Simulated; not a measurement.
All-electron atom: the lithium ion Li+ in [He].

Method: Dirac Kohn-Sham, PBE, spin-unpolarised, spherical densities, point nucleus; computed with a radial shooting solver on a logarithmic mesh with Libxc functionals.

Energy parts (eV):
| part | energy |
|---|---|
| total | -197.488 |
| kinetic | 196.402 |
| electron-nucleus | -437.912 |
| Hartree | 89.230 |
| exchange-correlation | -45.208 |

Orbitals (lengths in bohr, moments of r in powers of bohr):
orbital  occ.  eigenvalue (eV)   <r^2>   <r^4>
1s1/2       2         -60.4144  0.4597  0.5796

The highest occupied level is 1s1/2 at -60.414 eV. Summed over all electrons, <r^2> = 0.9195 bohr^2, which gives a Langevin (diamagnetic) susceptibility term of -0.728 x 10^-6 cm^3/mol.

The run behind this took 0.02 s of wall time on one thread (processor not recorded).
